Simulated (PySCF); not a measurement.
F6Re (SMILES [F][Re]([F])([F])([F])([F])[F]), doublet, geometry from GFN2-xTB (such geometries of metal compounds can be far from the true shape) (the multiplicity is a formal guess) (core potentials on Re).

Input for PySCF:
```python
from pyscf import gto, scf, dft

mol = gto.M(
    atom='''
Re    0.000000   -0.000000    0.000000
F     1.109053   -0.461508   -1.355052
F    -1.109053    0.461508    1.355052
F    -1.111222    0.759952   -1.168316
F    -0.880203   -1.571663   -0.185127
F     0.880203    1.571663    0.185127
F     1.111222   -0.759952    1.168316
''',
    basis='def2-sv(p)',
    ecp={'Re': 'def2-sv(p)'},
    charge=0,
    spin=1,
    verbose=3,
)

mf = dft.UKS(mol)
mf.xc = 'wb97x'
mf = mf.density_fit(auxbasis='def2-universal-jkfit')
mf.kernel()
```

Q: What does this run give for the Mulliken (on the basis functions themselves) charges in atom order, nuclear repulsion energy, dipole moment, total energy, HOMO energy, <S^2>?

A: 
```yaml
Mulliken (on the basis functions themselves) charges in atom order: Re1 2.10, F2 -0.36, F3 -0.36, F4 -0.33, F5 -0.36, F6 -0.36, F7 -0.33
nuclear_repulsion_energy: 475.5541 Eh
dipole_moment: 0.00 D
total_energy: -676.7958 Eh
HOMO energy: -11.61 eV
"<S^2>": 0.752
```

These values belong to the state on which the SCF converged, which isn't shown to be the lowest.
